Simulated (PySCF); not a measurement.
Si(F)2(GeH3)(OH) (F2GeH4OSi), SMILES F[Si](O)(F)[GeH3]. Atoms are numbered in the order given.

```xyz
9

O     -1.5409    -1.4424     0.0000
Si     0.0012    -0.8809     0.0000
F      0.8028    -1.4665    -1.2818
F      0.8028    -1.4665     1.2818
Ge    -0.0124     1.4607     0.0000
H     -1.7009    -2.3930     0.0000
H     -0.7368     1.9682     1.2524
H      1.4295     1.9829     0.0000
H     -0.7368     1.9682    -1.2524
```

Coordinates come from a ωB97X-D3(BJ)/def2-SVP optimisation. This is a generated structure with no PubChem entry under its InChIKey; it may be hypothetical. One conformer was computed; it need not be the lowest.

All values below come from CAM-B3LYP/def2-TZVP (PySCF).

Atomic charges (e):

```csv
atom,IAO,Löwdin,Mulliken,meta-Löwdin
O1,-0.79,___,-0.51,-0.75
Si2,1.53,___,0.82,1.41
F3,-0.54,0.00,-0.31,-0.50
F4,-0.54,0.00,-0.31,-0.50
Ge5,0.16,0.27,-0.07,0.09
H6,0.38,0.19,0.33,0.36
H7,-0.07,___,0.02,-0.04
H8,-0.07,___,0.02,-0.04
H9,-0.07,___,0.02,-0.04
```

**Question.** Some entries are withheld; supply them. (The exact figures need the calculation; the answer reports its results.)

**Answer.** 
- O1, Löwdin: -0.10
- Si2, Löwdin: -0.23
- H7, Löwdin: -0.05
- H8, Löwdin: -0.05
- H9, Löwdin: -0.05
